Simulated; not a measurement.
Input (wB97X-V/def2-TZVPD):

Input:
```yaml
crystal:
  periodic: [false, false, false]
  atoms:
    - {symbol: Ge, position_ang: [-0.38631198, 0.31693789, -0.30276315]}
    - {symbol: O, position_ang: [-1.59573108, -0.84364772, -0.35082464]}
    - {symbol: Cl, position_ang: [1.47810778, -0.19957827, 0.73500107]}
basis:
  gaussian:
    orbitals: def2-TZVPD
hamiltonian:
  xc: {name: wB97X-V}
total_charge: 1
```

Output:

```
Functional definition: wB97X-V
integrals: 0.09 GiB planned
887 factors; their error is unknown
integrals: 0.12 GiB planned
183 factors; integrals over basis functions are off by at most 3.0e-4 eV
mean field: 0.72 GiB planned
mean field evaluation 1: about -71051.8893 eV, gradient 9.5e1 eV
mean field evaluation 2: about -70938.8101 eV, gradient 2.0e2 eV
mean field evaluation 4: about -71069.3977 eV, gradient 1.7e1 eV
mean field evaluation 8: about -71070.0004 eV, gradient 9.9e-1 eV
mean field evaluation 16: about -71070.1821 eV, gradient 9.6e-3 eV
mean field -71070.18207722 eV, -2611.7810182380 hartree, gradient 9.0e-5 eV, S^2 0.000000; 0 other end points of the search recorded, 0 dependent functions left out
reference -71070.18207525 eV, -2611.7810181660 hartree; 28, 28 occupied and 112, 112 virtual orbitals, 887 factors
Total energy: -71070.18207525 eV, -2611.7810181660 hartree
```

This state (charge 1, singlet) is run at the relaxed geometry of the species with charge 0 and multiplicity 2.
